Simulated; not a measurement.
## Two structures, one formula

The two ends of one reaction step of C₂H₇AlO, singlet (PBE0-D4/def2-TZVP).

A:

```
11
angstrom
Al -0.6422 -1.1106 -0.8363
C 0.9299 -0.0109 1.5425
O -0.5617 -2.6421 -0.3884
H 0.6772 -1.0576 1.3404
C -0.8390 0.6850 -1.5303
H 0.0271 0.5919 1.6544
H 1.5539 0.3982 0.7462
H 1.4901 0.0248 2.4769
H 0.1383 1.1365 -1.7144
H -1.3949 0.6693 -2.4706
H -1.3789 1.3155 -0.8205
```

B:

Al1  (-0.090, -0.413, -0.063)
C2  (0.911, 0.341, 1.436)
O3  (-0.370, -2.091, -0.166)
H4  (-0.056, -2.711, 0.489)
C5  (-0.824, 0.661, -1.509)
H6  (0.295, 1.051, 1.997)
H7  (1.782, 0.903, 1.081)
H8  (1.269, -0.414, 2.141)
H9  (-0.041, 1.230, -2.021)
H10  (-1.334, 0.046, -2.254)
H11  (-1.542, 1.397, -1.132)
(Å)

Computed with an electronic-structure code (basis: def2-TZVPP); correlated methods freeze the cores. B3LYP uses VWN-RPA correlation.

Which structure is lower at CCSD(T), and by how much? (Judge from chemistry; the value comes from the calculation.)

The calculation gives: B, by 206.7 kJ/mol (electronic energy, against the other). By their contacts, A is a complex of CH₃AlO ([CH3][Al][O]) + CH₄ and B is C₂H₇AlO ([CH3][Al]([CH3])[OH]).

All methods give the same order:

| method | E(B) − E(A) (kJ/mol) |
| --- | --- |
| SPW92 | -207.0 |
| PBE-D4 | -185.9 |
| BLYP-D4 | -171.9 |
| r2SCAN-D4 | -205.5 |
| B97M-V | -207.2 |
| PBE0-D4 | -215.3 |
| B3LYP-D4 | -198.4 |
| r2SCAN0-D4 | -225.9 |
| BHLYP-D4 | -228.0 |
| CAM-B3LYP-D4 | -213.3 |
| wB97X-V | -218.2 |
| wB97M-V | -213.9 |
| B2PLYP | -196.0 |
| PBE-QIDH | -220.8 |
| RPA on PBE | -192.6 |
| HF | -250.9 |
| MP2 | -197.7 |
| CCSD | -218.7 |
| CCSD(T) | -206.7 |

The T1 diagnostic stays at or below 0.020.

Labels in which every atom is bracketed show which atoms are joined, not bond orders.

For scale, one of the runs: CCSD(T)/def2-TZVPP, 233 basis functions (an equivalent command: `dft run in.yaml --threads 4`). Time: 76 s of wall clock on 4 CPU threads; the host was shared. Peak host memory: 4.1 GiB.
